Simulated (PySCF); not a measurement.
Ga(H)(Br)(NH2) (BrGaH3N), SMILES [Br][GaH][NH2]. Heavy atoms are numbered as in [GaH:1]([Br:3])[NH2:4]. Hydrogens are named by the atom that carries them.

Geometry: B3LYP-D3(BJ)/def2-SVP. The structure was generated by enumeration; whether it is a known compound was not checked. One conformer was computed; it need not be the lowest.

Level of theory: PBE/def2-TZVPD in PySCF.

Mulliken values depend strongly on the basis, most of all with diffuse functions as here. ESP charges are fitted to the potential on shells at 1.4 to 2.0 van der Waals radii. Atomic charges (e), one atom of each kind:

| atom | meta-Löwdin | IAO | ESP fit | Mulliken |
|---|---|---|---|---|
| Ga1 (GaH) | 0.46 | 0.60 | 0.60 | 0.33 |
| H on Ga1 | -0.05 | -0.11 | -0.12 | -0.12 |
| Br3 | -0.27 | -0.26 | -0.26 | -0.34 |
| N4 (NH2) | -0.62 | -0.78 | -0.94 | -0.26 |
| H on N4 | 0.24 | 0.28 | 0.35 | 0.20 |
